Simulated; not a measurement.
Reactions of C₂H₅ClF₂Si, SMILES `C[SiH](F)C(F)Cl`.

Isolated molecules relaxed with PBE0-D4/def2-TZVP; ΔE leaves out vibrations. CBS: MP2 limit from def2 TZ/QZ plus the TZ coupled-cluster correction, frozen cores. This one scheme is used for every species. One conformer a species, not always the lowest.

```tsv
reaction	MP2/CBS(def2) (kJ/mol)
`C[Si@H](F)[C@@H](F)Cl` + HCl → `FC(Cl)Cl` + `C[SiH2]F`	53
`C[Si@H](F)[C@@H](F)Cl` + `BC[SiH2]O` → `C[SiH](F)[SiH2]O` + `BCC(F)Cl`	51
`C[Si@H](F)[C@@H](F)Cl` + `O[SiH](O)S` → `C[SiH](F)S[SiH](O)O` + `FCCl`	-105
`C[Si@H](F)[C@@H](F)Cl` + `CC1CO1` → `C[C@@H]1O[C@H]1C` + `F[SiH2]C(F)Cl`	39
`C[Si@H](F)[C@@H](F)Cl` + `OC1(O)BC1` → `COC1(O)BC1` + `F[SiH2]C(F)Cl`	106
`C[Si@H](F)[C@@H](F)Cl` + `C=C` → `C=CC(F)Cl` + `C[SiH2]F`	2
`C[Si@H](F)[C@@H](F)Cl` + `N[SiH](Cl)Cl` → `C[SiH](F)N[SiH](Cl)Cl` + `FCCl`	-97
`C[Si@H](F)[C@@H](F)Cl` + `O[SiH2]O` → `C[SiH](F)O[SiH2]O` + `FCCl`	-150
`C[Si@H](F)[C@@H](F)Cl` + H₂O → `C[SiH](O)F` + `FCCl`	-128
```

Task: Give the CCSD(T)/CBS values in the same order. (Estimate.)

Result: the program gave: 56, 45, -98, 38, 101, 5, -95, -149, -126 kJ/mol.

Largest T1 diagnostic: 0.013, for `OC1(O)BC1`.

Wall times of runs on species here: PBE0-D4/def2-TZVP vibrational analysis (16 runs), 0.8 s to 11 min each. They ran on 2 to 4 threads of various AMD EPYC and Arm Neoverse processors (where recorded). Some shared hosts; development build.
